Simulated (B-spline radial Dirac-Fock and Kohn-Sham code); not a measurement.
# Compton profile of Rn⁶⁹⁺

System: Rn⁶⁹⁺, [Ne] 3s2 3p5.

Input file task.json (cfg lists n, l and occupation; rrms is the nuclear radius in fm):

```json
{"items": [{
  "Z": 86,
  "q": 69,
  "cfg": [[1, 0, 2], [2, 0, 2], [2, 1, 6], [3, 0, 2], [3, 1, 5]],
  "A": 222,
  "rrms": 5.6915,
  "do": ["scatter"],
  "s": [0.0, 0.05, 0.1, 0.15, 0.2, 0.25, 0.3, 0.35, 0.4, 0.45, 0.5, 0.6, 0.7, 0.8, 0.9, 1.0, 1.1, 1.2, 1.4, 1.6, 1.8, 2.0, 2.5, 3.0, 3.5, 4.0, 5.0, 6.0],
  "pz": [0, 0.1, 0.2, 0.3, 0.4, 0.5, 0.6, 0.8, 1.0, 1.2, 1.4, 1.6, 1.8, 2.0, 2.5, 3.0, 4.0, 5.0, 7.0, 10.0, 15.0, 20.0, 30.0, 40.0, 60.0, 100.0],
  "hv_scatter": [1000, 5000, 8047.8, 30000, 50000, 200000, 500000, 1000000]
}]}
```

Run with: `python xray_run.py task.json out`

These are calculated numbers from a radial B-spline solver; the model is the impulse approximation on relativistic Hartree-Fock (Dirac-Fock) wave functions, averaged over the configuration. pz is in atomic units of momentum; subshell profiles are per electron, for a selection of subshells; open shells are spread over both j values by their weights.

```tsv
pz	J total	J 1s1/2	J 2p1/2	J 2p3/2	J 3p3/2
0	0.4645	0.00823	0.0141	0.0162	0.0370
0.8	0.4631	0.00823	0.0141	0.0162	0.0370
1	0.4623	0.00823	0.0141	0.0162	0.0370
1.2	0.4613	0.00823	0.0141	0.0162	0.0370
1.4	0.4602	0.00823	0.0141	0.0162	0.0370
1.6	0.4589	0.00823	0.0141	0.0162	0.0370
1.8	0.4574	0.00822	0.0141	0.0162	0.0370
2	0.4558	0.00822	0.0141	0.0162	0.0370
2.5	0.4509	0.00822	0.0141	0.0162	0.0369
3	0.4450	0.00821	0.0141	0.0162	0.0368
4	0.4302	0.00819	0.0141	0.0162	0.0363
5	0.4119	0.00817	0.0140	0.0162	0.0354
7	0.3669	0.00810	0.0140	0.0161	0.0320
10	0.2907	0.00797	0.0138	0.0157	0.0236
15	0.1864	0.00766	0.0130	0.0144	0.00925
20	0.1290	0.00725	0.0115	0.0122	0.00304
30	0.07401	0.00625	0.00770	0.00717	0.00195
40	0.04260	0.00516	0.00443	0.00355	0.00135
60	0.01569	0.00323	0.00129	0.000767	0.000321
100	0.003681	0.00114	0.000148	5.28e-05	2.04e-05
```

J(0) = 0.4645. The 3p3/2 subshell gives the largest part, 27 %.

Mean momentum ⟨p⟩ by subshell (a.u.): 1s1/2 98.3, 2s1/2 35.5, 2p1/2 46.1, 2p3/2 38.6, 3s1/2 19.3, 3p1/2 22.8, 3p3/2 20.7.
